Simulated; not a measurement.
# Nudged elastic band run: ClH8NSi2

Input:

```yaml
crystal:
  periodic: [false, false, false]
  atoms:
    - { symbol: Si, position_ang: [-1.173104, -0.839707, 0.568221] }
    - { symbol: Cl, position_ang: [-0.663701, -2.340714, -0.977133] }
    - { symbol: H, position_ang: [-1.886706, -1.664105, 1.60603] }
    - { symbol: H, position_ang: [-2.167069, 0.089133, -0.061452] }
    - { symbol: Si, position_ang: [0.758173, 0.220285, 1.369146] }
    - { symbol: H, position_ang: [0.465945, -0.144058, -2.052013] }
    - { symbol: "N", position_ang: [0.362556, 0.762925, -1.617421] }
    - { symbol: H, position_ang: [0.931169, -0.118908, 2.832634] }
    - { symbol: H, position_ang: [1.975961, -0.262725, 0.641306] }
    - { symbol: H, position_ang: [0.616446, 1.710546, 1.265297] }
    - { symbol: H, position_ang: [-0.433545, 1.280546, -1.961373] }
    - { symbol: H, position_ang: [1.213875, 1.306779, -1.613243] }
basis:
  gaussian: { orbitals: "6-31G" }
hamiltonian:
  xc: pbe0
  dispersion: d4
neb:
  order_check: false
  images: 5
  f_tol: 0.03
  max_iterations: 28
  final_atoms:
    - { symbol: Si, position_ang: [-0.99152887, 0.30602846, 0.20651866] }
    - { symbol: Cl, position_ang: [1.07819064, -2.21933002, -0.8437726] }
    - { symbol: H, position_ang: [-2.01251659, -0.78094511, 0.29630137] }
    - { symbol: H, position_ang: [-1.68870763, 1.64237106, 0.20564908] }
    - { symbol: Si, position_ang: [0.88461868, 0.15870084, 1.62449466] }
    - { symbol: H, position_ang: [0.25491806, -0.76733994, -1.51700326] }
    - { symbol: "N", position_ang: [-0.37046166, 0.1601728, -1.58866548] }
    - { symbol: H, position_ang: [0.98609686, -1.19742908, 2.23152889] }
    - { symbol: H, position_ang: [2.09626647, 0.55487165, 0.83855856] }
    - { symbol: H, position_ang: [0.66255135, 1.19283804, 2.70344285] }
    - { symbol: H, position_ang: [-1.11354818, 0.01031918, -2.26982878] }
    - { symbol: H, position_ang: [0.21412085, 0.93973914, -1.88722496] }
  initial_path:
    images:
      - { positions_ang: [[-1.173104, -0.839707, 0.568221], [-0.663701, -2.340714, -0.977133], [-1.886706, -1.664105, 1.60603], [-2.167069, 0.089133, -0.061452], [0.758173, 0.220285, 1.369146], [0.465945, -0.144058, -2.052013], [0.362556, 0.762925, -1.617421], [0.931169, -0.118908, 2.832634], [1.975961, -0.262725, 0.641306], [0.616446, 1.710546, 1.265297], [-0.433545, 1.280546, -1.961373], [1.213875, 1.306779, -1.613243]] }
      - { positions_ang: [[-1.06157883, -0.59733118, 0.45551416], [-0.29319257, -2.24375345, -0.8762605], [-1.89911856, -1.47128314, 1.12808305], [-1.99183909, 0.44199183, 0.06071543], [0.81205751, 0.20069485, 1.48173677], [0.39919226, -0.35892691, -1.99475968], [0.12757188, 0.63939975, -1.66867887], [0.89277054, -0.34629936, 2.82401941], [2.06552514, -0.16769039, 0.7940361], [0.7005069, 1.63857984, 1.61732381], [-0.66120392, 1.0074922, -2.11180072], [0.90930872, 1.25712295, -1.70992997]] }
      - { positions_ang: [[-0.95005365, -0.35495535, 0.34280731], [0.07731586, -2.1467929, -0.77538799], [-1.91153111, -1.27846128, 0.65013611], [-1.81660918, 0.79485067, 0.18288287], [0.86594203, 0.18110471, 1.59432755], [0.33243952, -0.57379583, -1.93750637], [-0.10741223, 0.5158745, -1.71993675], [0.85437209, -0.57369071, 2.81540483], [2.15508928, -0.07265577, 0.9467662], [0.7845678, 1.56661367, 1.96935062], [-0.88886284, 0.73443839, -2.26222844], [0.60474243, 1.20746689, -1.80661694]] }
      - { positions_ang: [[-0.83852848, -0.11257953, 0.23010047], [0.44782429, -2.04983235, -0.67451549], [-1.92394367, -1.08563942, 0.17218916], [-1.64137926, 1.1477095, 0.3050503], [0.91982654, 0.16151456, 1.70691832], [0.26568677, -0.78866474, -1.88025305], [-0.34239635, 0.39234926, -1.77119462], [0.81597363, -0.80108207, 2.80679024], [2.24465342, 0.02237884, 1.09949631], [0.86862871, 1.49464751, 2.32137742], [-1.11652176, 0.46138459, -2.41265616], [0.30017615, 1.15781084, -1.90330391]] }
      - { positions_ang: [[-0.88952861, 0.02695647, 0.22223987], [0.65794641, -2.10633157, -0.73093452], [-1.95346797, -0.98407465, 0.2135599], [-1.65715539, 1.31259669, 0.27191656], [0.90809059, 0.16057665, 1.67944377], [0.2620972, -0.78155647, -1.75916979], [-0.35175145, 0.31495711, -1.71035157], [0.87268137, -0.93319774, 2.61503646], [2.1951911, 0.19987645, 1.01251706], [0.79993626, 1.39404435, 2.44873257], [-1.11553056, 0.31102945, -2.36504703], [0.27149105, 1.08512027, -1.89794426]] }
      - { positions_ang: [[-0.94052874, 0.16649246, 0.21437926], [0.86806853, -2.1628308, -0.78735356], [-1.98299228, -0.88250988, 0.25493063], [-1.67293151, 1.47748387, 0.23878282], [0.89635463, 0.15963875, 1.65196922], [0.25850763, -0.77444821, -1.63808653], [-0.36110655, 0.23756495, -1.64950852], [0.92938912, -1.06531341, 2.42328267], [2.14572879, 0.37737405, 0.92553781], [0.7312438, 1.2934412, 2.57608771], [-1.11453937, 0.16067431, -2.3174379], [0.24280595, 1.0124297, -1.89258461]] }
      - { positions_ang: [[-0.99152887, 0.30602846, 0.20651866], [1.07819064, -2.21933002, -0.8437726], [-2.01251659, -0.78094511, 0.29630137], [-1.68870763, 1.64237106, 0.20564908], [0.88461868, 0.15870084, 1.62449466], [0.25491806, -0.76733994, -1.51700326], [-0.37046166, 0.1601728, -1.58866548], [0.98609686, -1.19742908, 2.23152889], [2.09626647, 0.55487165, 0.83855856], [0.66255135, 1.19283804, 2.70344285], [-1.11354818, 0.01031918, -2.26982878], [0.21412085, 0.93973914, -1.88722496]] }
```

Run as:

```bash
$ dft run input.yaml --threads 1 --pin off --max-ram 2048MiB --backend cpu --events-out ev --progress --plain --runs-dir out
```

Output, in part (warnings, iteration lines, the closing report on the highest movable image, with atoms numbered from 0):

```
NEB end point (image 0): max|allowed force component| = 2.456e-2 eV/Å (the criterion of neb.relax_end_points is 1.000e-2)
NEB end point (image 6): max|allowed force component| = 1.931e-2 eV/Å (the criterion of neb.relax_end_points is 1.000e-2)
NEB iter   1: max|band force component| = 4.760e0 eV/Å  barrier→ = 1.5589 eV  barrier← = 1.6615 eV  Δτ_max = 0.1984 Å  (156 SCF iters)
NEB iter   2: max|band force component| = 2.790e0 eV/Å  barrier→ = 0.6185 eV  barrier← = 0.7211 eV  Δτ_max = 0.2000 Å  (130 SCF iters)
NEB iter   3: max|band force component| = 2.517e0 eV/Å  barrier→ = 0.4630 eV  barrier← = 0.5657 eV  Δτ_max = 0.2000 Å  (121 SCF iters)
NEB iter   4: max|band force component| = 1.307e0 eV/Å  barrier→ = 0.3560 eV  barrier← = 0.4587 eV  Δτ_max = 0.2000 Å  (123 SCF iters)
NEB iter   5: max|band force component| = 8.777e-1 eV/Å  barrier→ = 0.3158 eV  barrier← = 0.4185 eV  Δτ_max = 0.1500 Å  (125 SCF iters)
NEB iter   6: max|band force component| = 3.932e-1 eV/Å  barrier→ = 0.2924 eV  barrier← = 0.3951 eV  CI = image 3  Δτ_max = 0.2000 Å  (120 SCF iters)
NEB iter   7: max|band force component| = 4.430e-1 eV/Å  barrier→ = 0.2758 eV  barrier← = 0.3784 eV  CI = image 3  Δτ_max = 0.1008 Å  (121 SCF iters)
NEB iter   8: max|band force component| = 4.236e-1 eV/Å  barrier→ = 0.2676 eV  barrier← = 0.3702 eV  CI = image 3  Δτ_max = 0.0992 Å  (122 SCF iters)
NEB iter   9: max|band force component| = 3.489e-1 eV/Å  barrier→ = 0.2591 eV  barrier← = 0.3617 eV  CI = image 3  Δτ_max = 0.0997 Å  (121 SCF iters)
NEB iter  10: max|band force component| = 3.602e-1 eV/Å  barrier→ = 0.2499 eV  barrier← = 0.3526 eV  CI = image 3  Δτ_max = 0.0500 Å  (119 SCF iters)
NEB iter  11: max|band force component| = 2.625e-1 eV/Å  barrier→ = 0.2459 eV  barrier← = 0.3485 eV  CI = image 3  Δτ_max = 0.0500 Å  (122 SCF iters)
NEB iter  12: max|band force component| = 1.834e-1 eV/Å  barrier→ = 0.2425 eV  barrier← = 0.3452 eV  CI = image 3  Δτ_max = 0.1000 Å  (122 SCF iters)
NEB iter  13: max|band force component| = 1.978e-1 eV/Å  barrier→ = 0.2379 eV  barrier← = 0.3406 eV  CI = image 3  Δτ_max = 0.0504 Å  (122 SCF iters)
NEB iter  14: max|band force component| = 1.068e-1 eV/Å  barrier→ = 0.2356 eV  barrier← = 0.3383 eV  CI = image 3  Δτ_max = 0.0500 Å  (125 SCF iters)
NEB iter  15: max|band force component| = 6.786e-2 eV/Å  barrier→ = 0.2336 eV  barrier← = 0.3362 eV  CI = image 3  Δτ_max = 0.0448 Å  (123 SCF iters)
NEB iter  16: max|band force component| = 6.766e-2 eV/Å  barrier→ = 0.2319 eV  barrier← = 0.3345 eV  CI = image 3  Δτ_max = 0.0224 Å  (122 SCF iters)
NEB iter  17: max|band force component| = 5.433e-2 eV/Å  barrier→ = 0.2311 eV  barrier← = 0.3338 eV  CI = image 3  Δτ_max = 0.0448 Å  (117 SCF iters)
NEB iter  18: max|band force component| = 4.769e-2 eV/Å  barrier→ = 0.2298 eV  barrier← = 0.3325 eV  CI = image 3  Δτ_max = 0.0449 Å  (124 SCF iters)
NEB iter  19: max|band force component| = 7.642e-2 eV/Å  barrier→ = 0.2288 eV  barrier← = 0.3314 eV  CI = image 3  Δτ_max = 0.0224 Å  (120 SCF iters)
NEB iter  20: max|band force component| = 4.177e-2 eV/Å  barrier→ = 0.2284 eV  barrier← = 0.3310 eV  CI = image 3  Δτ_max = 0.0224 Å  (119 SCF iters)
NEB iter  21: max|band force component| = 5.108e-2 eV/Å  barrier→ = 0.2280 eV  barrier← = 0.3306 eV  CI = image 3  Δτ_max = 0.0112 Å  (118 SCF iters)
NEB iter  22: max|band force component| = 5.544e-2 eV/Å  barrier→ = 0.2278 eV  barrier← = 0.3305 eV  CI = image 3  Δτ_max = 0.0056 Å  (104 SCF iters)
NEB iter  23: max|band force component| = 4.062e-2 eV/Å  barrier→ = 0.2278 eV  barrier← = 0.3304 eV  CI = image 3  Δτ_max = 0.0056 Å  (93 SCF iters)
NEB iter  24: max|band force component| = 2.365e-2 eV/Å  barrier→ = 0.2277 eV  barrier← = 0.3303 eV  CI = image 3  Δτ_max = 0.0000 Å  (210 SCF iters)
Total energy: -29882.52397322 eV, -1098.1625009135 hartree
Atom 0 at    -0.950462    -0.173215     0.176192 Å, force     0.006507    -0.001525     0.004348 eV/Å
Atom 1 at    -0.227588    -2.333629    -0.756769 Å, force    -0.002879     0.001826     0.001456 eV/Å
Atom 2 at    -2.049713    -0.971993     0.831247 Å, force    -0.001512    -0.001035     0.001910 eV/Å
Atom 3 at    -1.686320     1.153112    -0.029316 Å, force     0.000006     0.001098    -0.002733 eV/Å
Atom 4 at     0.884871     0.168554     1.605695 Å, force    -0.003551     0.000596    -0.002268 eV/Å
Atom 5 at     0.809563    -0.191050    -1.708398 Å, force    -0.005019    -0.008314     0.004116 eV/Å
Atom 6 at    -0.074452     0.314935    -1.660642 Å, force     0.024539    -0.008051    -0.000375 eV/Å
Atom 7 at     1.114611    -1.030466     2.472835 Å, force     0.002473    -0.000659    -0.001568 eV/Å
Atom 8 at     2.105596     0.388994     0.745972 Å, force    -0.000363     0.003033     0.000970 eV/Å
Atom 9 at     0.702201     1.391363     2.465102 Å, force    -0.001866    -0.002021     0.001383 eV/Å
Atom 10 at    -0.677585    -0.039482    -2.401569 Å, force    -0.004321     0.012622    -0.002351 eV/Å
Atom 11 at     0.049278     1.322873    -1.740351 Å, force    -0.014014     0.002430    -0.004891 eV/Å
Dipole moment:     0.155850     1.151806    -0.556978 e Å
```

It converged. A vibrational analysis at the climbing image gives one clearly imaginary mode, 153i cm⁻¹: a first-order saddle point. The orbitals stay closed-shell, which can raise the energy where a bond breaks towards radicals; this wasn't checked here. Limits of this set-up: no polarisation functions.

Final band (atoms are numbered from 1 in the order of the input):

| image | path coordinate (Å) | energy (kJ/mol) | Si1–Cl2 (Å) | Si1–N7 (Å) |
| --- | --- | --- | --- | --- |
| 0 | 0.00 | 0.0 | 2.21 | 3.12 |
| 1 | 1.37 | 1.4 | 2.21 | 2.97 |
| 2 | 2.74 | 5.8 | 2.22 | 2.63 |
| 3 | 4.11 | 22.0 | 2.46 | 2.09 |
| 4 | 4.84 | 13.2 | 2.72 | 1.98 |
| 5 | 5.56 | -2.5 | 3.09 | 1.93 |
| 6 | 6.29 | -9.9 | 3.43 | 1.91 |

Time of the run: 20 min on 1 CPU thread of a shared host.
